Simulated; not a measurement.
Reactions of `BN1B[SiH2]1`.

Program: an electronic-structure code. Geometries: PBE0-D4/def2-TZVP. ΔE: electronic, gas phase. CBS: MP2 limit from def2 TZ/QZ plus the TZ coupled-cluster correction, frozen cores. This one scheme is used for every species, atoms too. Functionals use def2-TZVPP. Open shells (•) are unrestricted, without spin–orbit coupling. Spin–orbit coupling would lower the free atoms: a little for B, Si. Bonds to Ge, Se are less sure, by a few kJ/mol each and by 10 to 20 or more in all where they break to atoms, as the def2 sets lack core-valence functions. Scalar relativity is left out up to krypton. Each species was taken in one conformer, which may not be the lowest. Close contacts that the SMILES don't draw, and that count in the energies: Se···B 2.25 Å in `B[SiH](F)[SeH]`.

```
                                                                           reaction  PBE0-D4 (eV)  ωB97M-V (eV)
               `BN1B[SiH2]1` + `[OH][AlH][CH2]S` → `B[O][AlH][CH2]S` + `B1N[SiH2]1`         -0.53         -0.55
`BN1B[SiH2]1` + `[CH3][GeH]([CH3])[CH3]` → `[BH2][GeH]([CH3])[CH3]` + `CN1B[SiH2]1`          1.57          1.67
                                                      `BN1B[SiH2]1` → `B1NB[SiH2]1`         -0.41         -0.28
                              `BN1B[SiH2]1` + `C=C(N)O` → `BOC(=C)N` + `B1N[SiH2]1`         -0.36         -0.37
                                             `BN1B[SiH2]1` → 2 B• + 5 H• + N• + Si•         32.75         32.90
                `BN1B[SiH2]1` + `C[SiH](F)[SeH]` → `B[SiH](F)[SeH]` + `CN1B[SiH2]1`          1.53          1.76
                    `BN1B[SiH2]1` + `O[Si](O)(O)O` → `BO[Si](O)(O)O` + `B1N[SiH2]1`         -0.41         -0.44
              `BN1B[SiH2]1` + `F[SiH2]N[SiH3]` → `BN([SiH3])[SiH2]F` + `B1N[SiH2]1`         -0.31         -0.32
                                                      `BN1B[SiH2]1` → `NB1B[SiH2]1`          0.94          1.16
                                  `BN1B[SiH2]1` + `CSC=N` → `BN=CSC` + `B1N[SiH2]1`         -0.41         -0.32
```

(1) Give the CCSD(T)/CBS values in the same order. (Estimate.)

Largest T1 diagnostic: 0.015, for `BN=CSC`.

Results:

(1) The program gave: -0.52, 1.63, -0.32, -0.39, 32.45, 1.77, -0.42, -0.32, 1.13, -0.29 eV.

Wall-clock times of runs on species here (7 to 14 atoms): PBE0-D4/def2-TZVPP single point (19 runs), 1.8 to 5 s each on 2 to 4 threads; wB97M-V/def2-TZVPP single point (19 runs), 7 to 16 s each on 2 to 4 threads; PBE0-D4/def2-TZVP relaxation (19 runs), 10 s to 1.7 min each on 2 to 4 threads, plus one NVIDIA H100 GPU for one of the runs; PBE0-D4/def2-TZVP vibrational analysis (13 runs), 46 s to 4.1 min each on 2 to 4 threads, plus one NVIDIA H100 GPU for one of the runs. They ran on various AMD EPYC, Arm Neoverse and Intel Xeon processors (where recorded). Some hosts and some GPUs were shared, and the program was a development build.
